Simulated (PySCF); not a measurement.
Ionisation energy along the 13-electron series

Calculated with PySCF 2.14 and a two-component X2C-1e Hamiltonian (Gaussian nucleus, no Breit or QED terms), each ion in its own even-tempered basis scaled to its charge; GMP2 freezes 1s2 and drops the highest virtual spinors. Values in eV. NIST values: (m) measured, (s) semi-empirical, (t) theoretical.

```csv
ion,configuration,GHF (spin-free),GMP2 (spin-free),GHF (screened spin-orbit),GMP2 (screened spin-orbit),NIST
Es⁸⁶⁺,[Ne] 3s2 3p1,12889.3,12890.1,14046.5,14046.2,14030 ± 240 (t)
Fm⁸⁷⁺,[Ne] 3s2 3p1,13199.7,13200.6,14422.4,14422.1,14400 ± 250 (t)
Md⁸⁸⁺,[Ne] 3s2 3p1,13514.6,13515.5,14806.2,14805.8,14800 ± 300 (t)
```

Between Z = 99 and Z = 101 the GMP2 (screened spin-orbit) value grows as Z to the power 2.63.
